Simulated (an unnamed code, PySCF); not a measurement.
ethylene glycol (C₂H₆O₂), SMILES OCCO.

Coordinates come from a B3LYP-D3(BJ)/def2-SVP optimisation. Other conformers were not sampled.

Vertical ionisation energy (IE) and electron affinity (EA) in eV. Rows of orbital energies are one-electron estimates. Where ΔSCF, EOM or ADC give a negative EA the extra electron is unbound and the value depends on the basis.

| level | IE | EA |
|---|---|---|
| −ε(HOMO), −ε(LUMO), r2SCAN/def2-TZVP (PySCF) | 6.39 | -0.68 |
| −ε(HOMO), −ε(LUMO), PBE/def2-TZVP (PySCF) | 6.04 | 0.11 |
| ΔSCF, CAM-B3LYP/def2-SVPD (unnamed code), final states of multiplicity 2 and 2 | 10.56 | -1.60 |
| ΔSCF, PBE/def2-SVPD (unnamed code), final states of multiplicity 2 and 2 | 9.86 | -1.37 |

What vertical singlet–triplet gap does ΔSCF give with CAM-B3LYP/def2-SVPD (unnamed code) and with PBE/def2-SVPD (unnamed code)? (The exact figures need the calculation; the answer reports its results.)

7.05 and 6.26 eV (triplet above singlet where positive).
